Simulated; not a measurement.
PBE against PBE0 for C2H8F2Si2 (SMILES C[Si](C)(F)[SiH2]F), multiplicity 1. Each level is taken at its own relaxed geometries (where no basis is named, def2-TZVP; DFT functionals carry a dispersion term only where D3 is named).

The structure compared is the lowest at PBE0 among those that both levels reach and that pass the checks made (modes over 15 cm⁻¹, clear bonding, no singlet with degenerate open orbitals and, where defined, T1 under 0.022 for singlets or 0.03 for open shells and <S²> within 0.1 of the pure value). Its geometry at PBE0:

```xyz
14

C     -1.1419     1.4826     0.0343
Si    -0.0968     0.0410    -0.5162
C     -0.9520    -1.5891    -0.2390
F      0.1571     0.1993    -2.1018
Si     2.0072     0.1040     0.5486
F      2.8248    -1.2500     0.2478
H     -0.6518     2.4362    -0.1749
H     -2.1030     1.4751    -0.4877
H     -1.3411     1.4319     1.1083
H     -0.3353    -2.4214    -0.5849
H     -1.1595    -1.7413     0.8239
H     -1.9029    -1.6192    -0.7783
H      2.8444     1.2463     0.0930
H      1.8511     0.2045     2.0270
```
Charge 0, spin multiplicity 1.

```csv
quantity,PBE,PBE0,PBE − PBE0
C[C@](F)([SiH3])[SiH2]F (C1) above C[Si](C)(F)[SiH2]F (C1) (kcal/mol),67.0,68.5,-1.6
mean C–H bond (Å),1.100,1.093,+0.007
mean C–Si bond (Å),1.875,1.863,+0.012
mean F–Si bond (Å),1.632,1.612,+0.020
mean Si–H bond (Å),1.499,1.489,+0.010
mean Si–Si bond (Å),2.369,2.359,+0.010
highest mode (cm⁻¹),3060,3140,-80
harmonic zero-point energy (kcal/mol),59.04,60.86,-1.82
```

Energy differences are electronic, without zero-point terms. The ab initio and DFT runs are restricted. Only some starts were tried; other isomers or loose complexes may lie lower. Modes are matched by rank, not by symmetry. 

PBE0 is itself an approximate functional, so these are differences between two approximations. Differences are taken before rounding.
Bonds are judged by distance (1.2 times the sum of covalent radii, 1.32 for bridging hydrogen, 1.5 where pieces are held stiffly; atoms across a flat four-ring of two O, N, S or halogen bridges, and doubly bridged s-block atoms, are not joined).
